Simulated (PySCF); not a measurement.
C₂H₈BF₂N (SMILES CNC.FBF), singlet, geometry from GFN2-xTB; PySCF with HF/6-31G, polarisability by finite fields.

PySCF was given this input:
```python
from pyscf import gto, scf

mol = gto.M(
    atom='''
B     0.15821246   -0.61014350   -0.82782184
H    -0.35060432   -1.66559223   -1.02874659
F     1.44487790   -0.67256169   -0.36845431
F     0.02989982    0.28299148   -1.86135234
C    -0.07447018    1.43835263    0.73740554
N    -0.68698896    0.14587352    0.42710144
C    -0.78629531   -0.70449773    1.60920414
H    -0.64192902    1.97129702    1.50247088
H     0.94088996    1.26320988    1.08782584
H    -0.02604053    2.03435536   -0.17094511
H    -1.61372686    0.30790033    0.03719496
H    -1.32221239   -0.20036140    2.41608503
H     0.22142675   -0.94910390    1.94084687
H    -1.29834990   -1.62909953    1.35326883
''',
    basis='6-31g',
    verbose=4,
)

mf = scf.RHF(mol)
mf.conv_tol = 1e-6
mf.kernel()
h0, z, done = mf.get_hcore(), mol.intor('int1e_r')[2], []
def energy(F):
    f = mf.copy()
    f.scf_summary = {}
    f.get_hcore = lambda *a: h0 + F * z
    e = f.kernel(mf.make_rdm1())
    done.append(f.converged)
    return e
F = 0.001
alpha = -(energy(F) + energy(-F) - 2 * mf.e_tot) / F**2
print('alpha_zz =', alpha)
```

What the program printed (banner, timings and long lists left out):

```
PySCF version 2.14.0

[INPUT] verbose = 4
[INPUT] num. atoms = 14
[INPUT] num. electrons = 50
[INPUT] charge = 0
[INPUT] spin (= nelec alpha-beta = 2S) = 0
[INPUT] symmetry False subgroup None
[INPUT] Mole.unit = angstrom
[INPUT] Symbol           X                Y                Z      unit          X                Y                Z       unit  Magmom
[INPUT]  1 B      0.158212460000  -0.610143500000  -0.827821840000 AA    0.298978218894  -1.153004111684  -1.564356557534 Bohr   0.0
[INPUT]  2 H     -0.350604320000  -1.665592230000  -1.028746590000 AA   -0.662546142889  -3.147513149904  -1.944049306680 Bohr   0.0
[INPUT]  3 F      1.444877900000  -0.672561690000  -0.368454310000 AA    2.730423514437  -1.270957395975  -0.696277735316 Bohr   0.0
[INPUT]  4 F      0.029899820000   0.282991480000  -1.861352340000 AA    0.056502470974   0.534776392785  -3.517446143918 Bohr   0.0
[INPUT]  5 C     -0.074470180000   1.438352630000   0.737405540000 AA   -0.140728244647   2.718092541248   1.393494513337 Bohr   0.0
[INPUT]  6 N     -0.686988960000   0.145873520000   0.427101440000 AA   -1.298220985000   0.275661001626   0.807104749007 Bohr   0.0
[INPUT]  7 C     -0.786295310000  -0.704497730000   1.609204140000 AA   -1.485882788930  -1.331307765078   3.040955103116 Bohr   0.0
[INPUT]  8 H     -0.641929020000   1.971297020000   1.502470880000 AA   -1.213070039210   3.725211477971   2.839258473334 Bohr   0.0
[INPUT]  9 H      0.940889960000   1.263209880000   1.087825840000 AA    1.778024337753   2.387120711045   2.055692908825 Bohr   0.0
[INPUT] 10 H     -0.026040530000   2.034355360000  -0.170945110000 AA   -0.049209469839   3.844374470441  -0.323039440234 Bohr   0.0
[INPUT] 11 H     -1.613726860000   0.307900330000   0.037194960000 AA   -3.049501805254   0.581847297363   0.070288287614 Bohr   0.0
[INPUT] 12 H     -1.322212390000  -0.200361400000   2.416085030000 AA   -2.498619295607  -0.378628171934   4.565739000362 Bohr   0.0
[INPUT] 13 H      0.221426750000  -0.949103900000   1.940846870000 AA    0.418435914153  -1.793546434757   3.667669034019 Bohr   0.0
[INPUT] 14 H     -1.298349900000  -1.629099530000   1.353268830000 AA   -2.453525724856  -3.078551941358   2.557307461611 Bohr   0.0

nuclear repulsion = 264.690490442695
number of shells = 46
number of NR pGTOs = 164
number of NR cGTOs = 70
basis = 6-31g
ecp = {}

******** <class 'pyscf.scf.hf.RHF'> ********
method = RHF
initial guess = minao
damping factor = 0
level_shift factor = 0
DIIS = <class 'pyscf.scf.diis.CDIIS'>
diis_start_cycle = 1
diis_space = 8
diis_damp = 0
SCF conv_tol = 1e-06
SCF conv_tol_grad = None
SCF max_cycles = 50
direct_scf = True
direct_scf_tol = 1e-13
Set gradient conv threshold to 0.001
Initial guess from minao.
init E= -359.250777810047
  HOMO = -0.311033289616189  LUMO = 0.150805639567322  gap/eV = 12.56728
cycle= 1 E= -358.292434486631  delta_E= 0.958  |g|= 0.712  |ddm|= 3.01
  HOMO = -0.438786355125108  LUMO = 0.14512638057011  gap/eV = 15.88907
cycle= 2 E= -358.386375182976  delta_E= -0.0939  |g|= 0.414  |ddm|= 0.962
  HOMO = -0.447566009144833  LUMO = 0.181570565876411  gap/eV = 17.11968
cycle= 3 E= -358.414917262193  delta_E= -0.0285  |g|= 0.0469  |ddm|= 0.28
  HOMO = -0.446481485000208  LUMO = 0.190448927034189  gap/eV = 17.33176
cycle= 4 E= -358.415761944904  delta_E= -0.000845  |g|= 0.00979  |ddm|= 0.0772
  HOMO = -0.447340321591332  LUMO = 0.189581426480844  gap/eV = 17.33152
cycle= 5 E= -358.415795308181  delta_E= -3.34e-05  |g|= 0.0029  |ddm|= 0.013
  HOMO = -0.447759026978897  LUMO = 0.18944712091835  gap/eV = 17.33926
cycle= 6 E= -358.415799252368  delta_E= -3.94e-06  |g|= 0.000756  |ddm|= 0.00543
  HOMO = -0.447666960300688  LUMO = 0.189562857252114  gap/eV = 17.33991
cycle= 7 E= -358.415799513105  delta_E= -2.61e-07  |g|= 0.000268  |ddm|= 0.00138
  HOMO = -0.447710985379778  LUMO = 0.189540296516611  gap/eV = 17.34049
Extra cycle  E= -358.415799532053  delta_E= -1.89e-08  |g|= 0.000135  |ddm|= 0.000356
converged SCF energy = -358.415799532053

******** <class 'pyscf.scf.hf.RHF'> ********
method = RHF
initial guess = minao
damping factor = 0
level_shift factor = 0
DIIS = <class 'pyscf.scf.diis.CDIIS'>
diis_start_cycle = 1
diis_space = 8
diis_damp = 0
SCF conv_tol = 1e-06
SCF conv_tol_grad = None
SCF max_cycles = 50
direct_scf = True
direct_scf_tol = 1e-13
Overwritten attributes  get_hcore  of <class 'pyscf.scf.hf.RHF'>
Set gradient conv threshold to 0.001
init E= -358.417724054702
  HOMO = -0.448764028035909  LUMO = 0.190806487717792  gap/eV = 17.40360
cycle= 1 E= -358.417741060799  delta_E= -1.7e-05  |g|= 0.00154  |ddm|= 0.0167
  HOMO = -0.448358078523764  LUMO = 0.190836861029665  gap/eV = 17.39338
cycle= 2 E= -358.417742160396  delta_E= -1.1e-06  |g|= 0.000622  |ddm|= 0.00357
  HOMO = -0.448336365828084  LUMO = 0.190823592030706  gap/eV = 17.39243
cycle= 3 E= -358.417742305853  delta_E= -1.45e-07  |g|= 0.000296  |ddm|= 0.00111
  HOMO = -0.448305533775941  LUMO = 0.190821328823258  gap/eV = 17.39153
Extra cycle  E= -358.417742333576  delta_E= -2.77e-08  |g|= 0.000158  |ddm|= 0.000485
converged SCF energy = -358.417742333576

******** <class 'pyscf.scf.hf.RHF'> ********
method = RHF
initial guess = minao
damping factor = 0
level_shift factor = 0
DIIS = <class 'pyscf.scf.diis.CDIIS'>
diis_start_cycle = 1
diis_space = 8
diis_damp = 0
SCF conv_tol = 1e-06
SCF conv_tol_grad = None
SCF max_cycles = 50
direct_scf = True
direct_scf_tol = 1e-13
Set gradient conv threshold to 0.001
init E= -358.413875009401
  HOMO = -0.446563939226934  LUMO = 0.188190951752092  gap/eV = 17.27256
cycle= 1 E= -358.413892153639  delta_E= -1.71e-05  |g|= 0.00157  |ddm|= 0.0167
  HOMO = -0.447017509411511  LUMO = 0.188189097479632  gap/eV = 17.28485
cycle= 2 E= -358.413893283774  delta_E= -1.13e-06  |g|= 0.00064  |ddm|= 0.00359
  HOMO = -0.447028057566975  LUMO = 0.188213104429647  gap/eV = 17.28579
cycle= 3 E= -358.413893436081  delta_E= -1.52e-07  |g|= 0.000301  |ddm|= 0.00112
  HOMO = -0.447067258324466  LUMO = 0.188213608039089  gap/eV = 17.28687
Extra cycle  E= -358.413893465838  delta_E= -2.98e-08  |g|= 0.000158  |ddm|= 0.000498
converged SCF energy = -358.413893465838
alpha_zz = 36.735307730850764
```
